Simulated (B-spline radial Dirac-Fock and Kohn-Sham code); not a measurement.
# X-ray emission lines of Bk

System: atomic berkelium in the configuration 1s2 2s2 2p6 3s2 3p6 3d10 4s2 4p6 4d10 4f14 5s2 5p6 5d10 5f8 6s2 6p6 6d1 7s2 (not the ground configuration).

Input file task.json (cfg lists n, l and occupation; rrms is the nuclear radius in fm):

```json
{"items": [{
  "Z": 97,
  "q": 0,
  "cfg": [[1, 0, 2], [2, 0, 2], [2, 1, 6], [3, 0, 2], [3, 1, 6], [3, 2, 10], [4, 0, 2], [4, 1, 6], [4, 2, 10], [4, 3, 14], [5, 0, 2], [5, 1, 6], [5, 2, 10], [5, 3, 8], [6, 0, 2], [6, 1, 6], [6, 2, 1], [7, 0, 2]],
  "A": 247,
  "rrms": 5.8153,
  "do": ["binding"]
}]}
```

Launch: `python xray_run.py task.json out`

These are calculated numbers from a radial B-spline solver; the model is Dirac-Fock (average of configuration) total-energy differences with a finite nucleus, the Breit interaction including its frequency dependence, and self-energy and vacuum-polarisation corrections. A line energy is the difference of two single-hole energies; the list is a selection of electric-dipole transitions between resolved j subshells. No correlation.

| line | energy (eV) | wavelength (Å) |
| --- | --- | --- |
| Kβ2' (K-N3) | 130294.4 | 0.095157 |
| Kβ2'' (K-N2) | 129980.6 | 0.095387 |
| Kβ1 (K-M3) | 126563.8 | 0.097962 |
| Kβ3 (K-M2) | 125401.3 | 0.098870 |
| Kα1 (K-L3) | 112114.7 | 0.11059 |
| Kα2 (K-L2) | 107178.7 | 0.11568 |
| Lγ4 (L1-O3) | 25016.1 | 0.49562 |
| Lγ6 (L2-O4) | 24235.8 | 0.51158 |
| Lγ3 (L1-N3) | 24011.6 | 0.51635 |
| Lγ2 (L1-N2) | 23697.8 | 0.52319 |
| Lγ1 (L2-N4) | 23410.6 | 0.52961 |
| Lγ5 (L2-N1) | 22615.1 | 0.54824 |
| Lβ3 (L1-M3) | 20281.1 | 0.61133 |
| Lβ1 (L2-M4) | 20015.0 | 0.61946 |
| Lβ5 (L3-O5) | 19311.5 | 0.64202 |
| Lβ4 (L1-M2) | 19118.6 | 0.64850 |
| Lβ7 (L3-O1) | 19029.2 | 0.65155 |
| Lβ2 (L3-N5) | 18531.3 | 0.66905 |
| Lβ15 (L3-N4) | 18474.7 | 0.67110 |
| Lη (L2-M1) | 17816.2 | 0.69591 |
